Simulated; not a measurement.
Abridged output of a molecular run:

```
Functional definition: HF
1691 factors; integrals over basis functions are off by at most 8.7e-4 eV
mean field evaluation 1: about -12575.2193 eV, gradient 3.9e1 eV
mean field evaluation 2: about -12575.4989 eV, gradient 3.9e1 eV
mean field evaluation 4: about -12579.5915 eV, gradient 4.9e0 eV
mean field evaluation 8: about -12579.6636 eV, gradient 2.1e-1 eV
mean field evaluation 16: about -12579.6638 eV, gradient 2.5e-6 eV
mean field -12579.66377071 eV, -462.2941167713 hartree, gradient 2.5e-6 eV, S^2 0.000000; 0 other end points of the search recorded, 0 dependent functions left out
9 core orbitals not correlated: weight in the atoms' cores, before any rotation towards them, 1.000 or more for the frozen orbitals, at most 0.000 for the correlated occupied ones
reference -12579.66377071 eV, -462.2941167713 hartree; 15, 15 occupied and 268, 268 virtual orbitals, 1691 factors
second order -22.76926617 eV of doubles, -0.00000000 eV of singles
cycle   1  -23.53300276 eV  change   -7.6e-1 eV  update   1.0e-1
cycle   2  -24.15980619 eV  change   -6.3e-1 eV  update   3.1e-2
cycle   3  -24.26926304 eV  change   -1.1e-1 eV  update   1.4e-2
cycle   4  -24.26312200 eV  change    6.1e-3 eV  update   3.9e-3
cycle   5  -24.26299387 eV  change    1.3e-4 eV  update   1.7e-3
cycle   6  -24.26359561 eV  change   -6.0e-4 eV  update   4.5e-4
cycle   7  -24.26342992 eV  change    1.7e-4 eV  update   1.9e-4
cycle   8  -24.26340807 eV  change    2.2e-5 eV  update   7.1e-5
cycle   9  -24.26342662 eV  change   -1.9e-5 eV  update   3.1e-5
perturbative correction -0.98928526 eV, -0.0363555626 hartree
Total energy: -12604.91648259 eV, -463.2221368159 hartree
```

Its atoms:

Cartesian coordinates in Å:
```
C 0.9016 -1.7445 1.6917
C 0.8283 -0.7000 0.8793
C -0.4000 0.1324 0.6868
N -0.8607 0.1604 -0.6890
Si -0.4656 1.4051 -1.8033
H 0.0502 -2.0503 2.2929
H 1.8092 -2.3282 1.7926
H 1.6909 -0.4175 0.2785
H -0.1948 1.1656 0.9928
H -1.1941 -0.2312 1.3500
H -1.0673 -0.7572 -1.0526
H -0.8441 2.7136 -1.2047
H 0.9813 1.5048 -2.1672
H -1.2348 1.1470 -3.0477
```

Question: Which basis set was used?
A. def2-TZVPP
B. def2-SVP
C. def2-QZVPP
D. def2-SVPD

Answer: A. It gives 292 functions.

Question: Write the keys of the input that set method, charge and spin (a neutral closed shell needs none for the last two).

Answer: 
```yaml
correlation: {method: ccsd_t}
```

Wall times of runs on this molecule (14 atoms): CCSD(T)/def2-SVP single point, 9.5 s; CCSD(T)/def2-TZVPP single point, 5.4 min. They ran on 4 threads (processor not recorded). The program was a development build.
